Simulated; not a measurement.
Results of a calculation; reference values are marked as such.
Sn3+, configuration [Kr] 4d10 5s0.5 5p0.5 (fractional occupations, a model configuration).

Code: a radial shooting solver on a logarithmic mesh with Libxc functionals. Model: non-relativistic Kohn-Sham, r2SCAN, spin-polarised, spherical densities, point nucleus; open shells are filled with parallel spins first (spin-orbit coupling, left out, can overturn this in heavy ions); meta-GGA in the generalised Kohn-Sham scheme; relativity is left out, which matters for an element this heavy.

Energy parts (eV):
| part | energy |
|---|---|
| total | -163904.824 |
| kinetic | 163843.084 |
| electron-nucleus | -388309.003 |
| Hartree | 64927.174 |
| exchange-correlation | -4366.079 |

Orbitals (lengths in bohr, moments of r in powers of bohr; <r^-3> diverges for s and p1/2):
| orbital | occ. | eigenvalue (eV) | <r^4> | <r> | <r^-3> | <1/r> |
|---|---|---|---|---|---|---|
| 1s up | 1 | -28051.97 | 3.885e-06 | 0.03043 | - | 49.47 |
| 1s down | 1 | -28051.93 | 3.885e-06 | 0.03043 | - | 49.47 |
| 2s down | 1 | -4179.364 | 0.0006997 | 0.1314 | - | 11.32 |
| 2s up | 1 | -4179.360 | 0.0006997 | 0.1314 | - | 11.32 |
| 2p up | 3 | -3908.163 | 0.0004591 | 0.1121 | 4056 | 11.31 |
| 2p down | 3 | -3908.145 | 0.0004591 | 0.1121 | 4056 | 11.31 |
| 3s up | 1 | -833.6568 | 0.03035 | 0.3517 | - | 4.092 |
| 3s down | 1 | -833.6262 | 0.03035 | 0.3517 | - | 4.092 |
| 3p up | 3 | -721.3933 | 0.02965 | 0.3431 | 741.0 | 4.005 |
| 3p down | 3 | -721.3567 | 0.02965 | 0.3431 | 741.0 | 4.005 |
| 3d up | 5 | -514.1329 | 0.02535 | 0.3146 | 117.6 | 3.856 |
| 3d down | 5 | -514.1019 | 0.02534 | 0.3146 | 117.6 | 3.856 |
| 4s up | 1 | -157.3190 | 0.9897 | 0.8499 | - | 1.613 |
| 4s down | 1 | -157.2313 | 0.9874 | 0.8499 | - | 1.612 |
| 4p up | 3 | -119.7120 | 1.312 | 0.8991 | 130.7 | 1.504 |
| 4p down | 3 | -119.6163 | 1.302 | 0.8985 | 130.7 | 1.505 |
| 4d up | 5 | -57.4720 | 3.265 | 1.073 | 14.67 | 1.236 |
| 4d down | 5 | -57.2209 | 3.093 | 1.065 | 14.82 | 1.242 |
| 5s up | 0.5 | -35.3851 | 42.98 | 2.205 | - | 0.5820 |
| 5s down | 0 | -33.1827 | 41.97 | 2.183 | - | 0.5918 |
| 5p up | 0.5 | -27.1039 | 72.44 | 2.506 | 15.02 | 0.5067 |
| 5p down | 0 | -24.9314 | 76.91 | 2.528 | 15.07 | 0.5049 |
| 6s up | 0 | -13.8419 | 798.6 | 4.629 | - | 0.2843 |

The highest occupied level is 5p up at -27.104 eV. The configuration is held as typed, so some empty levels lie below it. Spin moment in Bohr magnetons: 1.

The run behind this took 0.24 s of wall time on one thread (processor not recorded).
